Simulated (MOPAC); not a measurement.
Input for MOPAC: PM7 on CH8BN (SMILES BC.N), a point of a bond scan (R = 1.914 Å).

```
PM7 1SCF PRECISE CHARGE=0 THREADS=1
CH8BN

B      0.47150105 1     0.47186612 1     0.26880009 1
H      0.88695930 1     0.39080059 1     1.40556009 1
H      1.20451910 1     1.12622213 1    -0.44246864 1
C     -1.08881361 1     0.84426994 1     0.14887803 1
H     -1.39393866 1     2.61703716 1     0.80191753 1
H     -1.74158437 1     0.18676429 1     0.73783852 1
H     -1.46303696 1     0.83183889 1    -0.88315887 1
N      0.64445688 1    -1.08099754 1    -0.31944053 1
H      0.08363472 1    -1.73594389 1     0.21942665 1
H      1.61403365 1    -1.37922830 1    -0.27151201 1
H      0.34282354 1    -1.13570092 1    -1.28891406 1
```

The log:

```
*******************************************************************************
 **                                                                           **
 **                              MOPAC v23.2.5                                **
 **                                                                           **
 *******************************************************************************
 ** MOPAC's Digital Object Identifier: https://doi.org/10.5281/zenodo.6511958 **
 **                                                                           **
 ** Please cite the open-source release paper for use of this MOPAC version:  **
 ** J. E. Moussa and J. J. P. Stewart (2026)                                  **
 ** MOPAC: An open-source semiempirical molecular orbital program             **
 ** J. Open Source Softw., 11(119), 8025, https://doi.org/10.21105/joss.08025 **
 *******************************************************************************

                              PM7 CALCULATION RESULTS

 *******************************************************************************
 *  PM7        - The PM7 Hamiltonian to be used
 *
 *
 *
 *                 CHARGE ON SYSTEM = 0
 *
 *
 *
 *  PRECISE    - TIGHTER CRITERIA TO BE USED
 *  1SCF       - DO 1 SCF AND THEN STOP
 *  THREADS=1  - MULTI-THREADING NOT USED
 *  T=         - A TIME OF 172800.0 SECONDS REQUESTED
 *  DUMP=N     - RESTART FILE WRITTEN EVERY 7200.0 SECONDS REQUESTED
 *******************************************************************************
PM7 1SCF PRECISE CHARGE=0 THREADS=1
 CH8BN

   ATOM   CHEMICAL          X               Y               Z
  NUMBER   SYMBOL      (ANGSTROMS)     (ANGSTROMS)     (ANGSTROMS)

     1       B          0.47150105  *   0.47186612  *   0.26880009  *
     2       H          0.88695930  *   0.39080059  *   1.40556009  *
     3       H          1.20451910  *   1.12622213  *  -0.44246864  *
     4       C         -1.08881361  *   0.84426994  *   0.14887803  *
     5       H         -1.39393866  *   2.61703716  *   0.80191753  *
     6       H         -1.74158437  *   0.18676429  *   0.73783852  *
     7       H         -1.46303696  *   0.83183889  *  -0.88315887  *
     8       N          0.64445688  *  -1.08099754  *  -0.31944053  *
     9       H          0.08363472  *  -1.73594389  *   0.21942665  *
    10       H          1.61403365  *  -1.37922830  *  -0.27151201  *
    11       H          0.34282354  *  -1.13570092  *  -1.28891406  *



          CARTESIAN COORDINATES

    NO.       ATOM           X           Y           Z

     1         B          0.4715      0.4719      0.2688
     2         H          0.8870      0.3908      1.4056
     3         H          1.2045      1.1262     -0.4425
     4         C         -1.0888      0.8443      0.1489
     5         H         -1.3939      2.6170      0.8019
     6         H         -1.7416      0.1868      0.7378
     7         H         -1.4630      0.8318     -0.8832
     8         N          0.6445     -1.0810     -0.3194
     9         H          0.0836     -1.7359      0.2194
    10         H          1.6140     -1.3792     -0.2715
    11         H          0.3428     -1.1357     -1.2889

 General Reference for PM7:
 "Optimization of Parameters for Semiempirical Methods VI: More Modifications to the
 NDDO Approximations and Re-optimization of Parameters", J. J. P. Stewart, J. Mol. Mod., 1:32, 19 (2013)
 https://link.springer.com/article/10.1007/s00894-012-1667-x

           Empirical Formula: C H8 N B  =    11 atoms



      MOLECULAR POINT GROUP   :   Cs


      RHF CALCULATION, NO. OF DOUBLY OCCUPIED LEVELS = 10


 -------------------------------------------------------------------------------
 PM7 1SCF PRECISE CHARGE=0 THREADS=1
 CH8BN



     1SCF WAS SPECIFIED, SO BFGS WAS NOT USED
     SCF FIELD WAS ACHIEVED


                              PM7 CALCULATION
                                                       MOPAC v23.2.5 Linux




          FINAL HEAT OF FORMATION =         58.20926 KCAL/MOL =     243.54756 KJ/MOL


          COSMO AREA              =        103.62 SQUARE ANGSTROMS
          COSMO VOLUME            =         85.12 CUBIC ANGSTROMS

          IONIZATION POTENTIAL    =          8.724293 EV
          HOMO LUMO ENERGIES (EV) =         -8.724  1.304
          NO. OF FILLED LEVELS    =         10
          MOLECULAR WEIGHT        =         44.8909         POINT GROUP:  Cs

          MOLECULAR DIMENSIONS (Angstroms)

            Atom       Atom       Distance
            H    10    H     5     5.11569
            H     6    H     3     3.06636
            H     2    H     7     2.97688


          SCF CALCULATIONS        =          1





   ATOM   CHEMICAL          X               Y               Z
  NUMBER   SYMBOL      (ANGSTROMS)     (ANGSTROMS)     (ANGSTROMS)

     1       B          0.47150105  *   0.47186612  *   0.26880009  *
     2       H          0.88695930  *   0.39080059  *   1.40556009  *
     3       H          1.20451910  *   1.12622213  *  -0.44246864  *
     4       C         -1.08881361  *   0.84426994  *   0.14887803  *
     5       H         -1.39393866  *   2.61703716  *   0.80191753  *
     6       H         -1.74158437  *   0.18676429  *   0.73783852  *
     7       H         -1.46303696  *   0.83183889  *  -0.88315887  *
     8       N          0.64445688  *  -1.08099754  *  -0.31944053  *
     9       H          0.08363472  *  -1.73594389  *   0.21942665  *
    10       H          1.61403365  *  -1.37922830  *  -0.27151201  *
    11       H          0.34282354  *  -1.13570092  *  -1.28891406  *

                             CARTESIAN COORDINATES

   1    B        0.471501050     0.471866120     0.268800090
   2    H        0.886959300     0.390800590     1.405560090
   3    H        1.204519100     1.126222130    -0.442468640
   4    C       -1.088813610     0.844269940     0.148878030
   5    H       -1.393938660     2.617037160     0.801917530
   6    H       -1.741584370     0.186764290     0.737838520
   7    H       -1.463036960     0.831838890    -0.883158870
   8    N        0.644456880    -1.080997540    -0.319440530
   9    H        0.083634720    -1.735943890     0.219426650
  10    H        1.614033650    -1.379228300    -0.271512010
  11    H        0.342823540    -1.135700920    -1.288914060


           Empirical Formula: C H8 N B  =    11 atoms



      MOLECULAR POINT GROUP   :   Cs


                  EIGENVALUES
 -37.83212 -21.48796 -18.12262 -17.99831 -15.62797 -12.93510 -12.50440 -10.35467
  -9.99848  -8.72429   1.30389   2.25919   3.46073   3.94437   4.53502   5.02321
   5.06974   6.93429   7.60812   8.90055


              NET ATOMIC CHARGES AND DIPOLE CONTRIBUTIONS

  ATOM NO.   TYPE          CHARGE      No. of ELECS.   s-Pop       p-Pop
    1          B          -0.455604        3.4556     0.63390     2.82170
    2          H           0.063697        0.9363     0.93630
    3          H           0.063697        0.9363     0.93630
    4          C          -0.463921        4.4639     1.12787     3.33605
    5          H           0.151866        0.8481     0.84813
    6          H           0.103303        0.8967     0.89670
    7          H           0.103303        0.8967     0.89670
    8          N          -0.321481        5.3215     1.50580     3.81568
    9          H           0.251825        0.7482     0.74818
   10          H           0.251491        0.7485     0.74851
   11          H           0.251825        0.7482     0.74818
 DIPOLE           X         Y         Z       TOTAL
 POINT-CHG.     0.898    -3.506    -1.241     3.826
 HYBRID        -0.304    -1.110    -0.494     1.252
 SUM            0.594    -4.615    -1.734     4.966


          ATOMIC ORBITAL ELECTRON POPULATIONS

     Atom    s        px        py        pz
    1  B   0.63390   1.05238   0.64252   1.12681
    2  H   0.93630
    3  H   0.93630
    4  C   1.12787   1.11590   1.10396   1.11619
    5  H   0.84813
    6  H   0.89670
    7  H   0.89670
    8  N   1.50580   1.20573   1.37678   1.23317
    9  H   0.74818
   10  H   0.74851
   11  H   0.74818

 **********************
 *                    *
 * JOB ENDED NORMALLY *
 *                    *
 **********************




 == MOPAC DONE ==
```

The run finished.

Cost: roughly 0.03 core-seconds.
